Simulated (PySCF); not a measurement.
PySCF input (M06-L/def2-TZVPD):

```python
from pyscf import gto, scf, dft

mol = gto.M(
    atom='''
    O     1.45095573   -0.26773759    0.00950262
    Si    0.00068057    0.30200535    0.00469886
    O    -1.45214674   -0.26077178   -0.01772562
    ''',
    basis='def2-tzvpd',
    charge=-1,
    spin=1,
    verbose=4,
)

mf = dft.UKS(mol, xc='m06l').density_fit(auxbasis='def2-universal-jkfit')
mf.grids.level = 4
mf.conv_tol = 1e-9
mf.max_cycle = 100
mf.max_memory = 1500
mf.kernel()
if not mf.converged:
    mf = mf.newton()
    mf.kernel(mf.make_rdm1())
for _ in range(2):
    mo, _, stable, _ = mf.stability(return_status=True)
    if stable:
        break
    mf.kernel(mf.make_rdm1(mo, mf.mo_occ))
mf.analyze()
```

Output:

```
PySCF version 2.14.0

[INPUT] verbose = 4
[INPUT] num. atoms = 3
[INPUT] num. electrons = 31
[INPUT] charge = -1
[INPUT] spin (= nelec alpha-beta = 2S) = 1
[INPUT] symmetry False subgroup None
[INPUT] Mole.unit = angstrom
[INPUT] Symbol           X                Y                Z      unit          X                Y                Z       unit  Magmom
[INPUT]  1 O      1.450955730000  -0.267737590000   0.009502620000 AA    2.741908948568  -0.505950718351   0.017957349266 Bohr   0.0
[INPUT]  2 Si     0.000680570000   0.302005350000   0.004698860000 AA    0.001286090909   0.570707399653   0.008879558498 Bohr   0.0
[INPUT]  3 O     -1.452146740000  -0.260771780000  -0.017725620000 AA   -2.744159631280  -0.492787245215  -0.033496567188 Bohr   0.0

nuclear repulsion = 87.7384880672964
number of shells = 43
number of NR pGTOs = 179
number of NR cGTOs = 123
basis = def2-tzvpd
ecp = {}

******** <class 'pyscf.df.df_jk.DFUKS'> ********
method = DFUKS
initial guess = minao
damping factor = 0
level_shift factor = 0
DIIS = <class 'pyscf.scf.diis.CDIIS'>
diis_start_cycle = 1
diis_space = 8
diis_damp = 0
SCF conv_tol = 1e-09
SCF conv_tol_grad = None
SCF max_cycles = 100
direct_scf = False
number electrons alpha = 16  beta = 15
XC library pyscf.dft.libxc version 7.1.2
    S. Lehtola, C. Steigemann, M. J. T. Oliveira, and M. A. L. Marques,  SoftwareX 7, 1–5 (2018)
XC functionals = m06l
    Y. Zhao and D. G. Truhlar,  J. Chem. Phys. 125, 194101 (2006)
    Y. Zhao and D. G. Truhlar,  J. Chem. Phys. 125, 194101 (2006)
    Y. Zhao and D. G. Truhlar,  Theor. Chem. Acc. 120, 215 (2008)
radial grids:
    Treutler-Ahlrichs [JCP 102, 346 (1995); DOI:10.1063/1.469408] (M4) radial grids

becke partition: Becke, JCP 88, 2547 (1988); DOI:10.1063/1.454033
pruning grids: <function nwchem_prune>
grids dens level: 4
symmetrized grids: False
atomic radii adjust function: <function treutler_atomic_radii_adjust>
small_rho_cutoff = 0
Set gradient conv threshold to 3.16228e-05
tot grids = 85440
init E= -440.134193161324
  alpha nocc = 16  HOMO = -0.21840648200596  LUMO = -0.0776765364438461
  beta  nocc = 15  HOMO = -0.423760725939138  LUMO = -0.218406482005967

WARN: HOMO -0.21840648200596 >= LUMO -0.218406482005967

cycle= 1 E= -439.619114704389  delta_E= 0.515  |g|= 1.04  |ddm|= 1.46
  alpha nocc = 16  HOMO = 0.188231634518232  LUMO = 0.244323625319924
[...]
  beta  nocc = 15  HOMO = -0.0363517363847335  LUMO = 0.066562313107724
  HOMO = 0.018956604548  LUMO = 0.0665623131077  gap/eV = 1.29542
Extra cycle  E= -440.060419071894  delta_E= 2.18e-10  |g|= 2.69e-05  |ddm|= 9.2e-05
converged SCF energy = -440.060419071894  <S^2> = 0.7546082  2S+1 = 2.0046029
uhf_internal: lowest eigs of H = [0.18009961 0.19886008 0.22968183]
<class 'pyscf.df.df_jk.DFUKS'> wavefunction is stable in the internal stability analysis
**** SCF Summaries ****
Total Energy =                        -440.060419071894103
Nuclear Repulsion Energy =              87.738488067296430
One-electron Energy =                 -791.208782281076765
Two-electron Energy =                  263.409875141886175
Two-electron Coulomb Energy =          301.733501475817491
DFT Exchange-Correlation Energy =      -38.323626333931294
HOMO-LUMO gap [eV] =                     1.295417312375371
**** MO energy ****
                             alpha | beta                alpha | beta
MO #1   energy= -65.6107113731618  | -65.6089158924196  occ= 1 | 1
MO #2   energy= -18.7221705044629  | -18.7169863955649  occ= 1 | 1
MO #3   energy= -18.7221691898286  | -18.7169849505318  occ= 1 | 1
MO #4   energy= -5.02620674168684  | -5.0248190237721   occ= 1 | 1
MO #5   energy= -3.34005044902882  | -3.33837303365088  occ= 1 | 1
MO #6   energy= -3.3367270888464   | -3.33333036432303  occ= 1 | 1
MO #7   energy= -3.33034319225122  | -3.32943227055651  occ= 1 | 1
MO #8   energy= -0.700875966745895 | -0.687989300752824 occ= 1 | 1
MO #9   energy= -0.679825704515396 | -0.666177829691964 occ= 1 | 1
MO #10  energy= -0.19055020324425  | -0.171071158480174 occ= 1 | 1
MO #11  energy= -0.114052312670956 | -0.0976386016194624 occ= 1 | 1
MO #12  energy= -0.0948687618296274 | -0.0856149264213591 occ= 1 | 1
MO #13  energy= -0.092851777724591 | -0.0791528133426713 occ= 1 | 1
MO #14  energy= -0.0515085322138111 | -0.0472257592743604 occ= 1 | 1
MO #15  energy= -0.0468562107038688 | -0.0363517363847335 occ= 1 | 1
MO #16  energy= 0.0189566045479594 | 0.066562313107724  occ= 1 | 0
MO #17  energy= 0.15483561872866   | 0.175306449515312  occ= 0 | 0
MO #18  energy= 0.156362046839415  | 0.178574288376964  occ= 0 | 0
MO #19  energy= 0.179749817933834  | 0.197997416002564  occ= 0 | 0
MO #20  energy= 0.201859399521052  | 0.205793564740368  occ= 0 | 0
MO #21  energy= 0.22797533436243   | 0.235973526309189  occ= 0 | 0
MO #22  energy= 0.235913149008788  | 0.244429342674496  occ= 0 | 0
MO #23  energy= 0.243155873712845  | 0.249407964584628  occ= 0 | 0
MO #24  energy= 0.250965945698485  | 0.25868380152938   occ= 0 | 0
MO #25  energy= 0.258182107738593  | 0.260464442901525  occ= 0 | 0
MO #26  energy= 0.283603948543145  | 0.275668874661907  occ= 0 | 0
MO #27  energy= 0.284464335325668  | 0.291008716675563  occ= 0 | 0
MO #28  energy= 0.309569807208437  | 0.309409474812602  occ= 0 | 0
MO #29  energy= 0.349216125002651  | 0.348078196229933  occ= 0 | 0
MO #30  energy= 0.357906354376404  | 0.355461011371194  occ= 0 | 0
MO #31  energy= 0.375255551189303  | 0.380880641697233  occ= 0 | 0
MO #32  energy= 0.416822616259656  | 0.42928306593809   occ= 0 | 0
MO #33  energy= 0.448865750038758  | 0.466173201095431  occ= 0 | 0
MO #34  energy= 0.459347770376311  | 0.476917941711053  occ= 0 | 0
MO #35  energy= 0.476743835303142  | 0.506196553040775  occ= 0 | 0
MO #36  energy= 0.505736907407751  | 0.515205877747789  occ= 0 | 0
MO #37  energy= 0.516906153740708  | 0.525955355785288  occ= 0 | 0
MO #38  energy= 0.53992028819536   | 0.548805485497251  occ= 0 | 0
MO #39  energy= 0.55189727005903   | 0.558756779920184  occ= 0 | 0
MO #40  energy= 0.612221294158721  | 0.619485915158608  occ= 0 | 0
MO #41  energy= 0.641480548087958  | 0.639693262851118  occ= 0 | 0
MO #42  energy= 0.652593776351549  | 0.656513466975093  occ= 0 | 0
MO #43  energy= 0.657762809073981  | 0.664029427894932  occ= 0 | 0
MO #44  energy= 0.659628575770727  | 0.67381622406051   occ= 0 | 0
MO #45  energy= 0.676105188728566  | 0.683469034203969  occ= 0 | 0
MO #46  energy= 0.686983384664877  | 0.691790984000993  occ= 0 | 0
MO #47  energy= 0.697627216470572  | 0.699630760542115  occ= 0 | 0
MO #48  energy= 0.69868577813274   | 0.705451114486957  occ= 0 | 0
MO #49  energy= 0.767913345685258  | 0.780111031932712  occ= 0 | 0
MO #50  energy= 0.831053929972475  | 0.839402966318235  occ= 0 | 0
MO #51  energy= 0.858198958956711  | 0.881326478095994  occ= 0 | 0
MO #52  energy= 0.912939551243569  | 0.915186107216763  occ= 0 | 0
MO #53  energy= 0.954093792114965  | 0.957405945317493  occ= 0 | 0
MO #54  energy= 0.962772186546249  | 0.959873300832641  occ= 0 | 0
MO #55  energy= 0.990920506179291  | 0.993266465850335  occ= 0 | 0
MO #56  energy= 0.992969535432862  | 0.993494031044445  occ= 0 | 0
MO #57  energy= 1.03471406604478   | 1.03991282439731   occ= 0 | 0
MO #58  energy= 1.08718984610034   | 1.10114480160854   occ= 0 | 0
MO #59  energy= 1.10221072401101   | 1.10448993697981   occ= 0 | 0
MO #60  energy= 1.21688863446447   | 1.21819429318412   occ= 0 | 0
MO #61  energy= 1.24368364683168   | 1.26695506551821   occ= 0 | 0
MO #62  energy= 1.24773330892579   | 1.27342973438614   occ= 0 | 0
MO #63  energy= 1.28401916081885   | 1.28576952632794   occ= 0 | 0
MO #64  energy= 1.31698389337102   | 1.36584173742436   occ= 0 | 0
MO #65  energy= 1.32263545671427   | 1.36669782403951   occ= 0 | 0
MO #66  energy= 1.37090743113766   | 1.37843612129212   occ= 0 | 0
MO #67  energy= 1.43333626613937   | 1.44610588949637   occ= 0 | 0
MO #68  energy= 1.43619823922715   | 1.45231417771156   occ= 0 | 0
MO #69  energy= 1.50201036040976   | 1.51894532795485   occ= 0 | 0
MO #70  energy= 1.52629097124334   | 1.5462607260672    occ= 0 | 0
MO #71  energy= 1.69250941847362   | 1.7174817018729    occ= 0 | 0
MO #72  energy= 1.72493117479903   | 1.73593594604286   occ= 0 | 0
MO #73  energy= 1.72724949188405   | 1.76270675036812   occ= 0 | 0
MO #74  energy= 1.82903757541967   | 1.84426925380774   occ= 0 | 0
MO #75  energy= 2.01239414282807   | 2.0156028197733    occ= 0 | 0
MO #76  energy= 2.03917326611527   | 2.05178271531865   occ= 0 | 0
MO #77  energy= 2.0448287120312    | 2.05182712582156   occ= 0 | 0
MO #78  energy= 2.11758830570705   | 2.12309180898361   occ= 0 | 0
MO #79  energy= 2.22956826538468   | 2.23946733895752   occ= 0 | 0
MO #80  energy= 2.27515987847845   | 2.30713311448857   occ= 0 | 0
MO #81  energy= 2.3439515809705    | 2.35392951156226   occ= 0 | 0
MO #82  energy= 2.41471928288211   | 2.43558884917101   occ= 0 | 0
MO #83  energy= 2.54472144441554   | 2.56212741748608   occ= 0 | 0
MO #84  energy= 2.56117629570027   | 2.57602830076982   occ= 0 | 0
MO #85  energy= 2.58762830300655   | 2.60918413334933   occ= 0 | 0
MO #86  energy= 3.11356300532338   | 3.11938389866503   occ= 0 | 0
MO #87  energy= 3.13556473768785   | 3.14367663670247   occ= 0 | 0
MO #88  energy= 3.18611771706502   | 3.20009887895205   occ= 0 | 0
MO #89  energy= 3.34240488697841   | 3.3552394798635    occ= 0 | 0
MO #90  energy= 3.3494851480809    | 3.36287071415248   occ= 0 | 0
MO #91  energy= 3.40195811491172   | 3.41773127269262   occ= 0 | 0
MO #92  energy= 3.92397626447449   | 3.94797319700082   occ= 0 | 0
MO #93  energy= 4.05858493920835   | 4.0880273201513    occ= 0 | 0
MO #94  energy= 5.51365905788674   | 5.52296998087349   occ= 0 | 0
MO #95  energy= 5.51401267072651   | 5.52340567509737   occ= 0 | 0
MO #96  energy= 5.51516069413416   | 5.53149447922172   occ= 0 | 0
MO #97  energy= 5.52222482827899   | 5.53595617095687   occ= 0 | 0
MO #98  energy= 5.56019092071591   | 5.57763199706861   occ= 0 | 0
MO #99  energy= 5.56527862246241   | 5.5869489961369    occ= 0 | 0
MO #100 energy= 5.58299587272221   | 5.59862722541073   occ= 0 | 0
MO #101 energy= 5.61757028692215   | 5.64120537321484   occ= 0 | 0
MO #102 energy= 5.62335190342616   | 5.65382974802709   occ= 0 | 0
MO #103 energy= 5.68150413027416   | 5.71240973780286   occ= 0 | 0
MO #104 energy= 5.69736014178819   | 5.72121359175932   occ= 0 | 0
```
